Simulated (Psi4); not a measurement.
The Psi4 input:
```
memory 2 GB

molecule {
-1 2
  F    -1.06630000   -0.74440000   -0.06750000
  C    -0.00230000    0.07460000    0.00820000
  F     1.10940000   -0.67610000   -0.08880000
  H    -0.00830000    0.57280000    0.98710000
  H    -0.03250000    0.77310000   -0.83900000
}

set basis 6-31g**
set reference uks

energy('scan')
print_variables()
```

What is the computed <S^2> (SCAN/6-31G** run with Psi4)?

0.755

Predict the nuclear repulsion energy from SCAN/6-31G**.

77.8198 Eh

Estimate the total energy that SCAN/6-31G** returns for this input.

-238.7066 Eh

What is the computed number of basis functions (SCAN/6-31G**)?

55

A gas-phase anion may not be bound at this level; its values then depend on the basis.

These values belong to the state on which the SCF converged, which isn't shown to be the lowest.
